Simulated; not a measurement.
Po2+, configuration [Xe] 4f14 5d10 6s1 6p2 7s1 (not the ground configuration). Method: scalar-relativistic Kohn-Sham, exchange-only LDA, spin-unpolarised, spherical densities, finite nucleus; Fermi nuclear charge, rms radius 5.5628 fm; computed with a radial shooting solver on a logarithmic mesh with Libxc functionals.

Normalised radial functions P(r) = r R(r), r in bohr:

r,6s,6p
0.0009665,0.0411,0.0011
0.00155,0.0562,0.0025
0.002504,0.0743,0.0054
0.004047,0.0915,0.0115
0.00654,0.0984,0.0240
0.01049,0.0785,0.0469
0.01695,0.0119,0.0829
0.02738,-0.0941,0.1185
0.0439,-0.1496,0.1050
0.07095,-0.0128,-0.0202
0.1147,0.2062,-0.1674
0.1853,0.0092,-0.0247
0.2971,-0.3002,0.2434
0.4801,0.1997,-0.0652
0.7759,0.3483,-0.3714
1.244,-0.5454,0.2113
2.01,-0.8065,0.7510
3.249,-0.2807,0.4723
5.25,-0.0226,0.0856
8.417,-0.0002,0.0029
13.6,0.0000,0.0000

6s: eigenvalue -37.183 eV, 5 radial nodes at r = 0.0180, 0.0727, 0.187, 0.419, 0.954 bohr, <r> = 1.93 bohr, 90 % of the charge inside 2.76 bohr. 6p: eigenvalue -23.675 eV, 4 radial nodes at r = 0.0671, 0.192, 0.453, 1.10 bohr, <r> = 2.40 bohr, 90 % of the charge inside 3.47 bohr.

Time and hardware: the run behind this took 0.15 s on one thread (processor not recorded).
